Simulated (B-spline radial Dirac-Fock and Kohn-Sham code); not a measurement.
## Electron momentum distribution of Sg: Compton profiles

System: the free seaborgium atom, 1s2 2s2 2p6 3s2 3p6 3d10 4s2 4p6 4d10 4f14 5s2 5p6 5d10 5f14 6s2 6p6 6d5 7s1 (an excited configuration).

The run's input, task.json:

```json
{"items": [{
  "Z": 106,
  "q": 0,
  "cfg": [[1, 0, 2], [2, 0, 2], [2, 1, 6], [3, 0, 2], [3, 1, 6], [3, 2, 10], [4, 0, 2], [4, 1, 6], [4, 2, 10], [4, 3, 14], [5, 0, 2], [5, 1, 6], [5, 2, 10], [5, 3, 14], [6, 0, 2], [6, 1, 6], [6, 2, 5], [7, 0, 1]],
  "A": 269,
  "rrms": 5.9666,
  "do": ["scatter"],
  "s": [0.0, 0.05, 0.1, 0.15, 0.2, 0.25, 0.3, 0.35, 0.4, 0.45, 0.5, 0.6, 0.7, 0.8, 0.9, 1.0, 1.1, 1.2, 1.4, 1.6, 1.8, 2.0, 2.5, 3.0, 3.5, 4.0, 5.0, 6.0],
  "pz": [0, 0.1, 0.2, 0.3, 0.4, 0.5, 0.6, 0.8, 1.0, 1.2, 1.4, 1.6, 1.8, 2.0, 2.5, 3.0, 4.0, 5.0, 7.0, 10.0, 15.0, 20.0, 30.0, 40.0, 60.0, 100.0],
  "hv_scatter": [1000, 2000, 8047.8, 17479.3, 20000, 100000, 200000, 1000000]
}]}
```

Command: `python xray_run.py task.json out`

Model: the impulse approximation on configuration-average Dirac-Fock orbitals. Program: a radial atomic solver. pz is in atomic units of momentum; subshell profiles are per electron, for a selection of subshells; open shells are spread over both j values by their weights.

```csv
pz,J total,J 3d5/2,J 5s1/2,J 5d3/2,J 7s1/2
0,12.23,0.0212,0.176,0.106,1.39
0.1,12.11,0.0212,0.175,0.106,1.28
0.2,11.80,0.0212,0.174,0.106,0.999
0.3,11.42,0.0212,0.173,0.106,0.672
0.4,11.03,0.0212,0.171,0.106,0.396
0.5,10.66,0.0212,0.168,0.106,0.213
0.6,10.31,0.0212,0.165,0.106,0.113
0.8,9.575,0.0212,0.157,0.106,0.0551
1,8.804,0.0212,0.147,0.106,0.0523
1.2,8.054,0.0212,0.136,0.106,0.0473
1.4,7.386,0.0212,0.124,0.106,0.0362
1.6,6.828,0.0212,0.112,0.105,0.0242
1.8,6.379,0.0212,0.0998,0.104,0.0150
2,6.021,0.0212,0.0879,0.102,0.00899
2.5,5.364,0.0212,0.0614,0.0957,0.00397
3,4.821,0.0212,0.0418,0.0850,0.00371
4,3.738,0.0212,0.0233,0.0568,0.00236
5,2.841,0.0212,0.0206,0.0307,0.000854
7,1.902,0.0211,0.0166,0.00754,0.000446
10,1.281,0.0204,0.00455,0.00523,0.000160
15,0.6754,0.0173,0.00266,0.00168,5.80e-05
20,0.3931,0.0124,0.00101,0.000456,2.45e-05
30,0.1633,0.00455,0.000273,0.000345,5.63e-06
40,0.08104,0.00139,0.000177,0.000146,3.75e-06
60,0.02748,0.000138,1.91e-05,1.82e-05,< 1e-6
100,0.007047,3.41e-06,7.65e-06,< 1e-6,< 1e-6
```

J(0) = 12.23. The 7s1/2 subshell gives the largest part, 11 %.

Mean momentum ⟨p⟩ by subshell (a.u.): 1s1/2 152, 2s1/2 53.6, 2p1/2 68.5, 2p3/2 49.0, 3s1/2 25.6, 3p1/2 30.3, 3p3/2 24.5, 3d3/2 29.4, 3d5/2 27.9, 4s1/2 13.8, 4p1/2 15.5, 4p3/2 13.2, 4d3/2 14.9, 4d5/2 14.3, 4f5/2 16.0, 4f7/2 15.7, 5s1/2 7.27, 5p1/2 7.87, 5p3/2 6.73, 5d3/2 7.02, 5d5/2 6.71, 5f5/2 6.05, 5f7/2 5.88, 6s1/2 3.18, 6p1/2 3.25, 6p3/2 2.54, 6d3/2 1.81, 6d5/2 1.63, 7s1/2 0.823.

Values without a named source are computed, but for edge energies of neutral atoms, which are taken from tables.
